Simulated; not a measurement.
Ionisation ladder of iridium, from Ir22+ to Ir43+. Each ion is in the ground configuration listed by NIST, and IE = E(next ion) - E(this ion). Calculated with a radial shooting solver on a logarithmic mesh with Libxc functionals: non-relativistic Kohn-Sham, PBE, spin-polarised, spherical densities, point nucleus; open shells are filled with parallel spins first (spin-orbit coupling, left out, can overturn this in heavy ions); relativity is left out, which matters for an element this heavy.

| species | configuration | IE, Delta-SCF (eV) | <r> HOMO (bohr) | IE, NIST (eV) | kind | error (eV) |
|---|---|---|---|---|---|---|
| Ir22+ | [Kr] 4d10 4f9 | 657.04 | 0.452 | 670 | theory | -13.0 |
| Ir23+ | [Kr] 4d10 4f8 | 703.58 | 0.445 | 720 | theory | -16.4 |
| Ir24+ | [Kr] 4d10 4f7 | 763.18 | 0.436 | 770 | theory | -6.8 |
| Ir25+ | [Kr] 4d10 4f6 | 812.73 | 0.429 | 820 | theory | -7.3 |
| Ir26+ | [Kr] 4d10 4f5 | 863.32 | 0.423 | 870 | theory | -6.7 |
| Ir27+ | [Kr] 4d10 4f4 | 914.93 | 0.418 | 920 | theory | -5.1 |
| Ir28+ | [Kr] 4d10 4f3 | 967.53 | 0.412 | 980 | theory | -12.5 |
| Ir29+ | [Kr] 4d10 4f2 | 1021.1 | 0.407 | 1030 | theory | -8.9 |
| Ir30+ | [Kr] 4d10 4f1 | 1075.6 | 0.401 | 1080 | theory | -4.4 |
| Ir31+ | [Kr] 4d10 | 1340.7 | 0.422 | 1331 | theory | +9.7 |
| Ir32+ | [Kr] 4d9 | 1393.0 | 0.419 | 1381 | theory | +12.0 |
| Ir33+ | [Kr] 4d8 | 1445.7 | 0.416 | 1436 | theory | +9.7 |
| Ir34+ | [Kr] 4d7 | 1498.8 | 0.413 | 1493 | theory | +5.8 |
| Ir35+ | [Kr] 4d6 | 1552.3 | 0.410 | 1548 | theory | +4.3 |
| Ir36+ | [Kr] 4d5 | 1620.3 | 0.406 | 1603 | theory | +17.3 |
| Ir37+ | [Kr] 4d4 | 1675.8 | 0.403 | 1684 | theory | -8.2 |
| Ir38+ | [Kr] 4d3 | 1731.6 | 0.401 | 1739 | theory | -7.4 |
| Ir39+ | [Kr] 4d2 | 1787.9 | 0.398 | 1801 | theory | -13.1 |
| Ir40+ | [Kr] 4d1 | 1844.4 | 0.395 | 1857 | theory | -12.6 |
| Ir41+ | [Kr] | 2060.4 | 0.405 | 2083 | theory | -22.6 |
| Ir42+ | [Ar] 3d10 4s2 4p5 | 2114.7 | 0.403 | 2139 | theory | -24.3 |
| Ir43+ | [Ar] 3d10 4s2 4p4 | 2168.5 | 0.401 | 2201 | theory | -32.5 |

Reference values: NIST Atomic Spectra Database (exp. = measured, semi-emp. = semi-empirical, theory = theoretical value adopted there). The ionisation energy per charge of the ion left behind rises most, in proportion, at Ir31+ ([Kr] 4d10), from 34.697 to 41.895 eV. Relativity is left out here, which matters for elements this heavy. Open shells are spherical and high-spin; term and fine-structure splittings are not resolved.

Run times: 23 timed runs behind this took 0.12 to 0.16 s of wall time each (median 0.14 s), on one thread (processor not recorded).
